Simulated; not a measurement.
Mt, configuration [Rn] 5f14 6d7 7s2 (a chosen configuration; the ground configuration is not known).

All-electron calculation, scalar-relativistic Kohn-Sham, exchange-only PBE, spin-polarised, spherical densities, point nucleus; open shells are filled with parallel spins first (spin-orbit coupling, left out, can overturn this in heavy ions). Program: a radial shooting solver on a logarithmic mesh with Libxc functionals.

Energy parts (hartree):
part                    energy
total              -43695.2166
kinetic             57367.7319
electron-nucleus  -116097.5155
Hartree             15676.6791
exchange             -642.1121

Orbitals (lengths in bohr, moments of r in powers of bohr; r(max) is where P^2 peaks):
| orbital | occ. | eigenvalue (hartree) | <1/r> | r(max) |
|---|---|---|---|---|
| 1s up | 1 | -6601.675 | 178.3 | 0.005604 |
| 1s down | 1 | -6601.675 | 178.3 | 0.005604 |
| 2s up | 1 | -1326.140 | 41.93 | 0.03596 |
| 2s down | 1 | -1326.137 | 41.93 | 0.03596 |
| 2p up | 3 | -1008.685 | 30.22 | 0.03306 |
| 2p down | 3 | -1008.682 | 30.22 | 0.03306 |
| 3s up | 1 | -352.2726 | 14.97 | 0.1038 |
| 3s down | 1 | -352.2716 | 14.97 | 0.1038 |
| 3p up | 3 | -267.4028 | 11.81 | 0.1119 |
| 3p down | 3 | -267.4018 | 11.81 | 0.1119 |
| 3d up | 5 | -214.2311 | 10.68 | 0.09255 |
| 3d down | 5 | -214.2290 | 10.68 | 0.09255 |
| 4s up | 1 | -98.81312 | 6.535 | 0.2302 |
| 4s down | 1 | -98.81060 | 6.535 | 0.2302 |
| 4p up | 3 | -71.39431 | 5.345 | 0.2564 |
| 4p down | 3 | -71.39208 | 5.345 | 0.2564 |
| 4d up | 5 | -51.14649 | 4.792 | 0.2591 |
| 4d down | 5 | -51.14381 | 4.792 | 0.2591 |
| 4f up | 7 | -31.91131 | 4.439 | 0.2189 |
| 4f down | 7 | -31.90876 | 4.439 | 0.2189 |
| 5s up | 1 | -24.72814 | 3.075 | 0.4609 |
| 5s down | 1 | -24.72194 | 3.075 | 0.4609 |
| 5p up | 3 | -15.70879 | 2.522 | 0.5266 |
| 5p down | 3 | -15.70343 | 2.522 | 0.5266 |
| 5d up | 5 | -8.44740 | 2.144 | 0.5808 |
| 5d down | 5 | -8.44211 | 2.145 | 0.5809 |
| 5f up | 7 | -1.79481 | 1.676 | 0.6545 |
| 5f down | 7 | -1.78212 | 1.681 | 0.6542 |
| 6s up | 1 | -4.12939 | 1.363 | 0.9287 |
| 6s down | 1 | -4.10199 | 1.369 | 0.9271 |
| 6p up | 3 | -1.84319 | 1.035 | 1.136 |
| 6p down | 3 | -1.78884 | 1.043 | 1.131 |
| 6d up | 5 | -0.21113 | 0.6556 | 1.541 |
| 6d down | 2 | -0.14261 | 0.6417 | 1.535 |
| 7s up | 1 | -0.29442 | 0.4763 | 2.250 |
| 7s down | 1 | -0.24117 | 0.4556 | 2.295 |

The highest occupied level is 6d down at -3.881 eV. Summed over all electrons, <r^2> = 83.47 bohr^2, which gives a Langevin (diamagnetic) susceptibility term of -66.1 x 10^-6 cm^3/mol. The density falls to 0.001 e/bohr^3 at r = 4.60 bohr. Spin moment in Bohr magnetons: 3.

Time and hardware: the run behind this took 0.45 s on one thread (processor not recorded).
